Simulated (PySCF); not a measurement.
Vertical excitations of a molecule C5H6O from TDDFT-CAM-B3LYP/def2-SVPD in PySCF, as energy in eV (oscillator strength): 6.02 (0.055), 6.46 (0.022), 6.68 (0.030), 7.08 (0.033), 7.13 (0.084), 7.16 (0.019), 7.42 (0.195), 7.68 (0.140), 7.81 (0.026), 8.04 (0.015). Lowest triplet (TDA): 3.92 eV. Geometry: ωB97X-D3(BJ)/def2-SVP. Other conformers were not sampled.

Pick the molecule that these values belong to.
A) C=C=CCC=O
B) O=C[C@@H]1C=CC1
C) C=C[C@H]1C=CO1
D) C#CCCC=O

C, C=C[C@H]1C=CO1
